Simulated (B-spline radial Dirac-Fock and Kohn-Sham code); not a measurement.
## 2p1/2 emission of Md²⁺

System: Md²⁺, [Rn] 5f13, inside a Watson sphere of charge -2 and radius 3 Å (a model of the Madelung potential; inside it an electron's potential energy is raised by 9.6 eV).

Method: independent-particle radiative and Coulomb Auger rates from relativistic LDA hole-state orbitals, with Dirac-Fock energies. Computed with a radial atomic solver.

```
       line  multipole  energy (eV)  width (meV)  share (%)
 Lη (L2-M1)         E1      19991.6          145       2.15
      L2-M3         E2      21875.6         8.77      0.130
Lβ1 (L2-M4)         E1      22546.5         5030       74.5
Lγ5 (L2-N1)         E1      25408.2         41.0      0.607
      L2-N3         E2      26009.5         2.84     0.0420
Lγ1 (L2-N4)         E1      26328.3         1220       18.1
      L2-N6         E2            –         9.66      0.143
      L2-O1         E1      26962.8         11.5      0.171
Lγ6 (L2-O4)         E1      27277.5          272       4.03
      L2-P1         E1      27372.1         2.32     0.0343
```

The listed lines hold 99.9 % of the radiative rate. A dash stands for an energy that rests on an unreliable hole state. The radiative width is 6.75 eV in the length form and 6.93 eV in the velocity form; the two differ because the transition energies are not eigenvalue differences of the potential that gave the orbitals.
